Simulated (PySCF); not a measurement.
chlorocyclobutane (C4H7Cl), SMILES ClC1CCC1. Atoms are numbered in the order given.

```xyz
12

Cl     1.7814     0.0905     0.0000
C      0.0702    -0.4613     0.0000
C     -0.8729     0.0879    -1.0797
C     -1.9840     0.0773     0.0000
C     -0.8729     0.0879     1.0797
H      0.1013    -1.5614     0.0000
H     -1.0041    -0.5019    -1.9998
H     -0.5861     1.1174    -1.3447
H     -2.5447    -0.8708     0.0000
H     -2.7017     0.9115     0.0000
H     -1.0041    -0.5019     1.9998
H     -0.5861     1.1174     1.3447
```

Geometry: r2SCAN-D4/def2-SVP.

Calculation: PBE/def2-TZVP (PySCF).

ESP charges are fitted to the potential on shells at 1.4 to 2.0 van der Waals radii. Atomic charges (e):

```tsv
atom	Löwdin	ESP fit	IAO	meta-Löwdin
Cl1	0.27	-0.19	-0.12	-0.14
C2	-0.48	-0.03	-0.10	-0.04
C3	-0.24	-0.17	-0.27	-0.21
C4	-0.24	-0.12	-0.27	-0.21
C5	-0.24	-0.17	-0.27	-0.21
H6	0.14	0.14	0.16	0.13
H7	0.13	0.08	0.14	0.11
H8	0.14	0.12	0.15	0.12
H9	0.14	0.08	0.14	0.11
H10	0.13	0.07	0.14	0.11
H11	0.13	0.08	0.14	0.11
H12	0.14	0.12	0.15	0.12
```

Computed Mayer and Wiberg (Löwdin basis) orders of the bonds:
| bond | Mayer | Wiberg |
|---|---|---|
| Cl1–C2 | 1.06 | 1.60 |
| C2–C3 | 1.06 | 1.18 |
| C3–C4 | 1.03 | 1.17 |
| C2–C5 | 1.06 | 1.18 |
| C4–C5 | 1.03 | 1.17 |
| C2–H6 | 0.95 | 0.84 |
| C3–H7 | 0.95 | 0.88 |
| C3–H8 | 0.93 | 0.85 |
| C4–H9 | 0.95 | 0.86 |
| C4–H10 | 0.94 | 0.88 |
| C5–H11 | 0.95 | 0.88 |
| C5–H12 | 0.93 | 0.85 |
